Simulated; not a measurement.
Values are calculated unless marked as measured or tabulated.
All-electron atom: Lr XCI in [Ne] 3s2 3p1. Code: a radial shooting solver on a logarithmic mesh with Libxc functionals. Model: non-relativistic Kohn-Sham, TPSS, spin-polarised, spherical densities, point nucleus; open shells are filled with parallel spins first (spin-orbit coupling, left out, can overturn this in heavy ions); meta-GGA in the generalised Kohn-Sham scheme; relativity is left out, which matters for an element this heavy.

Unscreened Slater integrals over Kohn-Sham orbitals (cm^-1). They are taken over the spin-up orbitals.

F0(3p,3p): 1506200
F2(3p,3p): 756820
F0(3p,3s): 1452300
G1(3p,3s): 910800
F0(3p,2p): 1976300
F2(3p,2p): 529670
G0(3p,2p): 205310
G2(3p,2p): 231630
F0(3p,2s): 1900300
G1(3p,2s): 170950
F0(3s,3s): 1409600
F0(3s,2p): 1843400
G1(3s,2p): 197050
F0(3s,2s): 1791700
G0(3s,2s): 155970
F0(2p,2p): 3928300
F2(2p,2p): 1891500
F0(2p,2s): 3527700
G1(2p,2s): 1943700
F0(2s,2s): 3283100

Derived for the open shells (J is the average intra-shell exchange parameter used in DFT+U). 3p: J = F2/5 = 151400 cm^-1.

The calculation behind this took 0.08 s of wall time on one thread (processor not recorded).
